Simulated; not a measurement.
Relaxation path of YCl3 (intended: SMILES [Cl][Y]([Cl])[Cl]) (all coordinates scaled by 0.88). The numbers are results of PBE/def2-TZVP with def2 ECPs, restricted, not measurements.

```xyz
4

Y     -0.2396    -0.7034    -0.4492
Cl     1.7727    -0.0537    -0.3021
Cl    -0.5790    -0.4879     1.6319
Cl    -0.9541     1.2450    -0.8805
```
Charge 0, spin multiplicity 1.

Energy above the end point at the optimiser's evaluations (trial steps that it rejected included):

```tsv
evaluation	kcal/mol
1	79.22
2	17.99
3	7.07
4	2.59
5	0.89
6	0.15
7	0.02
8	0.00
9	0.00
10	0.00
```

Distances along the way (Å):

```tsv
evaluation	Y1–Cl3	Y1–Cl4	Y1–Cl2
1	2.12	2.12	2.12
2	2.38	2.38	2.38
4	2.43	2.43	2.43
6	2.44	2.44	2.44
8	2.44	2.44	2.44
10	2.44	2.44	2.44
```

Outcome: the intended bonds are there; minimum (D3h).
